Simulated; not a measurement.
Start from `N=C(Cl)C=S` and change one atom or group to get `N=C(Cl)BN`.

PBE0-D4/def2-TZVP geometries, multiplicity 1. Each molecule was computed in one conformer, which needn't be the lowest.

| property | `N=C(Cl)C=S` |
| --- | --- |
| size of the dipole moment (ωB97M-V/def2-TZVPP) / D | 1.71 |
| LUMO energy (PBE/def2-TZVPP) / eV | -4.59 |
| zero-point energy (PBE0-D4/def2-TZVP) / kJ/mol | 102.6 |
| size of the dipole moment (B3LYP/def2-TZVPP) / D | 1.66 |
| HOMO energy (PBE0/def2-TZVPP) / eV | -7.58 |
| HOMO energy (B3LYP/def2-TZVPP) / eV | -7.32 |

Q: What does the change do to each property? (An estimate is asked.)

A: The calculation gave: 
| property | `N=C(Cl)BN` | shift |
| --- | --- | --- |
| size of the dipole moment (ωB97M-V/def2-TZVPP) / D | 2.19 | 0.48 |
| LUMO energy (PBE/def2-TZVPP) / eV | -2.53 | 2.06 |
| zero-point energy (PBE0-D4/def2-TZVP) / kJ/mol | 165.6 | 63.0 |
| size of the dipole moment (B3LYP/def2-TZVPP) / D | 2.19 | 0.53 |
| HOMO energy (PBE0/def2-TZVPP) / eV | -8.09 | -0.51 |
| HOMO energy (B3LYP/def2-TZVPP) / eV | -7.84 | -0.52 |

With PBE0 the HOMO falls by 0.51 eV and the LUMO rises by 2.20 eV, so the gap widens by about 2.71 eV. PBE moves the HOMO by -0.33 eV and ωB97M-V by -0.58 eV. The zero-point energy changes by 63.0 kJ/mol with +6 modes. Dipoles are sizes alone; their direction can turn.

B3LYP here is the variant with VWN-RPA as its local correlation; programs differ in this.

Positive LUMOs are unbound, so they and the gaps depend on the basis.

Wall times of runs on species here (7 to 9 atoms): PBE0-D4/def2-TZVPP single point (2 runs), 3.9 to 4.6 s each; B97M-V/def2-TZVPP single point (2 runs), 11 to 15 s each; wB97M-V/def2-TZVPP single point (2 runs), 14 to 18 s each; PBE0-D4/def2-TZVP relaxation (2 runs), 37 to 46 s each; PBE0-D4/def2-TZVP vibrational analysis (2 runs), 2.5 to 3.2 min each. They ran on 2 threads of Arm Neoverse V1. The hosts were shared, so the times are rough. The program was a development build.
